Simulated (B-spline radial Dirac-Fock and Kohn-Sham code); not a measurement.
## Relativistic shifts of the levels of Np²⁺

System: neptunium as Np²⁺ in the configuration [Rn] 5f5.

Both columns are ΔSCF binding energies of the configuration average from a B-spline atomic structure program: non-relativistic Hartree-Fock with a point nucleus, and Dirac-Fock with a finite nucleus and the Coulomb interaction alone, averaged over the two j levels with weights 2j+1.

```
shell  Hartree-Fock (eV)  Dirac-Fock (eV)  shift (eV)  shift (%)
   1s           103350.8         119443.8   +16093.02     +15.57
   2s            18105.8          22554.3    +4448.53     +24.57
   2p            17497.5          19030.7    +1533.16      +8.76
   3s             4639.1           5785.6    +1146.46     +24.71
   3p             4341.7           4782.0     +440.26     +10.14
   3d             3792.0           3762.5      -29.46      -0.78
   4s             1216.0           1528.5     +312.50     +25.70
   4p             1077.2           1191.8     +114.62     +10.64
   4d              820.0            808.6      -11.39      -1.39
   4f              462.1            423.5      -38.62      -8.36
   5s              284.0            359.4      +75.35     +26.53
   5p              228.0            251.4      +23.49     +10.31
   5d              128.8            123.0       -5.77      -4.48
   5f              23.37            17.17       -6.19     -26.51
   6s              54.24            68.24      +14.00     +25.81
   6p              36.86            40.06       +3.20      +8.67
```

Relativity binds 1s, 2s, 2p, 3s, 3p, 4s, 4p, 5s, 5p, 6s, 6p more strongly, among those listed most of all 5s in relative terms, and 3d, 4d, 4f, 5d, 5f more weakly, because the contracted s and p shells screen the nucleus better.

Values without a named source are computed, but for edge energies of neutral atoms, which are taken from tables.
